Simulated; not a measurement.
Reactions of `F[SiH](Cl)S[SiH2]Cl`.

Gas-phase electronic energies from the program, PBE0-D4/def2-TZVP geometries. CCSD(T)/CBS adds triple-zeta CCSD(T) − MP2 to the extrapolated MP2 energy (def2 sets, frozen cores). This one scheme is used for every species. DFT in def2-TZVPP. For Ge outer-core shells are correlated without core-valence functions, which leaves a few kJ/mol of doubt a bond. Scalar relativity is left out up to krypton. One conformer a species, not always the lowest. Close contacts that the SMILES don't draw, and that count in the energies: S···B 2.11 Å in `BCS[SiH](F)Cl`.

```json
{"reaction": "`F[SiH](Cl)S[SiH2]Cl` + `O[SiH2][SiH](O)F` → `O[SiH2][SiH](F)Cl` + `O[SiH](F)S[SiH2]Cl`", "ωB97X-V (eV)": "-0.12", "PBE-D4 (eV)": "-0.12"}
{"reaction": "`F[SiH](Cl)S[SiH2]Cl` + `[Cl][GeH2][NH][SiH](Cl)Cl` → `F[SiH](Cl)[NH][GeH2][Cl]` + `Cl[SiH2]S[SiH](Cl)Cl`", "ωB97X-V (eV)": "-0.05", "PBE-D4 (eV)": "-0.06"}
{"reaction": "`F[SiH](Cl)S[SiH2]Cl` + `C[C](=S)[GeH3]` → `CC(=S)[SiH](F)Cl` + `Cl[SiH2][S][GeH3]`", "ωB97X-V (eV)": "-0.03", "PBE-D4 (eV)": "-0.02"}
{"reaction": "`F[SiH](Cl)S[SiH2]Cl` + `C=[CH][GeH]([NH2])[Cl]` → `C=C[SiH](Cl)S[SiH2]Cl` + `[NH2][GeH]([F])[Cl]`", "ωB97X-V (eV)": "0.52", "PBE-D4 (eV)": "0.49"}
{"reaction": "`F[SiH](Cl)S[SiH2]Cl` + `O[SiH](O)[O][GeH3]` → `F[SiH](Cl)[O][GeH3]` + `O[SiH](O)S[SiH2]Cl`", "ωB97X-V (eV)": "-0.14", "PBE-D4 (eV)": "-0.13"}
{"reaction": "`F[SiH](Cl)S[SiH2]Cl` + `F[Si]([SiH3])(Cl)Cl` → `F[SiH]([SiH3])Cl` + `F[Si](Cl)(Cl)S[SiH2]Cl`", "ωB97X-V (eV)": "0.09", "PBE-D4 (eV)": "0.09"}
{"reaction": "`F[SiH](Cl)S[SiH2]Cl` + `O[SiH3]` → `F[SiH](Cl)O[SiH3]` + `S[SiH2]Cl`", "ωB97X-V (eV)": "-0.75", "PBE-D4 (eV)": "-0.57"}
{"reaction": "`F[SiH](Cl)S[SiH2]Cl` + `OC=C(F)F` → `F[SiH](F)S[SiH2]Cl` + `O/C=C(/F)Cl`", "ωB97X-V (eV)": "-0.65", "PBE-D4 (eV)": "-0.65"}
{"reaction": "`F[SiH](Cl)S[SiH2]Cl` + `BCS` → `S[SiH2]Cl` + `BCS[SiH](F)Cl`", "ωB97X-V (eV)": "-0.23", "PBE-D4 (eV)": "-0.43"}
{"reaction": "`F[SiH](Cl)S[SiH2]Cl` + H₂ → `F[SiH2]Cl` + `S[SiH2]Cl`", "ωB97X-V (eV)": "0.45", "PBE-D4 (eV)": "0.56"}
```

(1) Give the CCSD(T)/CBS values in the same order. (Estimate.)

Largest T1 diagnostic: 0.014, for `C[C](=S)[GeH3]`.

## Answers

(1) Computed: -0.13, -0.06, -0.02, 0.59, -0.14, 0.08, -0.75, -0.76, -0.29, 0.49 eV.

Wall-clock times of runs on species here (2 to 13 atoms): PBE-D4/def2-TZVPP single point (29 runs), 0.1 to 12 s each on 2 to 4 threads, plus one NVIDIA H100 GPU for 7 of the runs; wB97X-V/def2-TZVPP single point (29 runs), 0.15 to 27 s each on 2 to 4 threads, plus one NVIDIA H100 GPU for 7 of the runs; PBE0-D4/def2-TZVP relaxation (29 runs), 0.15 s to 4.2 min each on 2 to 4 threads, plus one NVIDIA H100 GPU for 9 of the runs; PBE0-D4/def2-TZVP vibrational analysis (18 runs), 0.15 s to 8 min each on 2 to 4 threads, plus one NVIDIA H100 GPU for one of the runs. They ran on various AMD EPYC and Arm Neoverse processors (where recorded). Some hosts and some GPUs were shared with other jobs. The program was a development build.
